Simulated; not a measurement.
Consider the substitution at a C–Te bond: `[SiH3]C([SiH3])[TeH]` + `BO` → `BOC([SiH3])[SiH3]` + H₂Te.

Calculated with an electronic-structure code (gas phase, PBE0-D4/def2-TZVP geometries, no zero-point term in ΔE). CBS: MP2 limit from def2 TZ/QZ plus the TZ coupled-cluster correction, frozen cores. This one scheme is used for every species. Functionals use def2-TZVPP. B3LYP here is the variant with VWN-RPA as its local correlation; programs differ in this. def2 core potentials past Kr. For Te outer-core shells are correlated without core-valence functions, which leaves a few kJ/mol of doubt a bond. Each species was taken in one conformer, which may not be the lowest.

`[SiH3]C([SiH3])[TeH]`:

```xyz
12

Si    1.553   -0.586   -0.598
C    -0.273   -0.548   -0.172
Si   -0.935    1.198   -0.043
Te   -0.524   -1.575    1.704
H     2.107   -1.953   -0.396
H     1.743   -0.202   -2.023
H     2.286    0.366    0.275
H    -0.840   -1.098   -0.927
H    -0.208    1.927    1.026
H    -0.741    1.907   -1.339
H    -2.387    1.177    0.277
H    -1.781   -0.615    2.215
```

`BO`:

Z-matrix (Å, degrees):
```
B
O 1 1.348
H 1 1.196 2 116.8
H 1 1.202 2 120.7 3 -180.0
H 2 0.961 1 113.5 3 180.0
```

`BOC([SiH3])[SiH3]`:

Z-matrix (Å, degrees):
```
C
O 1 1.436
Si 1 1.893 2 108.7
Si 1 1.893 2 108.7 3 124.2
H 1 1.100 2 109.9 3 -117.9
B 2 1.342 1 122.3 3 117.9
H 3 1.487 1 108.5 2 -177.7
H 3 1.484 1 110.1 2 62.4
H 3 1.486 1 109.4 2 -58.0
H 4 1.487 1 108.6 2 177.9
H 4 1.486 1 109.4 2 58.1
H 4 1.484 1 110.1 2 -62.2
H 6 1.196 2 116.6 1 180.0
H 6 1.203 2 120.1 1 0.0
```

H₂Te:

```xyz
3

Te   -0.437    0.598    0.236
H    -0.547   -0.517   -0.983
H     0.984   -0.081    0.747
```

```
             level  ΔE (kcal/mol)  difference from CCSD(T)/CBS
            PBE-D4           20.2                         -3.9
         r2SCAN-D4           20.4                         -3.7
           PBE0-D4           21.3                         -2.8
          B3LYP-D4           19.2                         -4.9
           ωB97X-V           19.4                         -4.7
           ωB97M-V           20.6                         -3.5
            B2PLYP           20.1                         -4.0
               PBE           19.1                         -5.0
            r2SCAN           20.2                         -3.9
              PBE0           20.3                         -3.8
             B3LYP           17.2                         -6.9
     HF/def2-TZVPP           17.3                         -6.8
    MP2/def2-TZVPP           26.1                          2.0
SCS-MP2/def2-TZVPP           23.6                         -0.5
   CCSD/def2-TZVPP           21.2                         -2.9
CCSD(T)/def2-TZVPP           21.9                         -2.2
     HF/def2-QZVPP           17.5                         -6.6
    MP2/def2-QZVPP           27.3                          3.2
SCS-MP2/def2-QZVPP           24.8                          0.7
      HF/CBS(def2)           17.5                         -6.6
     MP2/CBS(def2)           28.2                          4.1
    CCSD/CBS(def2)           23.3                         -0.8
       CCSD(T)/CBS           24.1                            0
```

Largest T1 diagnostic among the species: 0.014.

In def2-TZVPP, CCSD(T) changes the Hartree–Fock value by +4.6 kcal/mol (the triples alone add +0.8 kcal/mol) and MP2 changes it by +8.7 kcal/mol. From PBE to PBE0 (25 % exact exchange), in def2-TZVPP and without D4, ΔE moves by +1.2 kcal/mol. The D4 term adds +2.0 kcal/mol with B3LYP and +1.0 kcal/mol with PBE0; it sums over pairs of atoms, weighted by their polarisabilities, and B3LYP, whose exchange is more repulsive, gets the larger term.

CCSD(T)/CBS has its own doubt, a few kJ/mol and more with outer-core shells, so smaller differences from it don't rank the levels.

Wall times of runs on species here (3 to 14 atoms): PBE-D4/def2-TZVPP single point (4 runs), 0.3 to 3.7 s each on 2 to 4 threads; PBE0-D4/def2-TZVPP single point (4 runs), 0.25 to 5 s each on 2 to 4 threads; r2SCAN-D4/def2-TZVPP single point (4 runs), 0.6 to 8 s each on 2 to 4 threads; PBE0-D4/def2-TZVP vibrational analysis (3 runs), 1.5 s to 3.8 min each on 2 to 4 threads; CCSD(T)/def2-QZVPP single point (2 runs), 3 to 37 s each on 2 threads; CCSD(T)/def2-TZVPP single point (4 runs), 0.75 s to 17 min each on 2 to 4 threads. They ran on Arm Neoverse V1 or Arm Neoverse V2 (where recorded). Some hosts were shared with other jobs. The program was a development build.
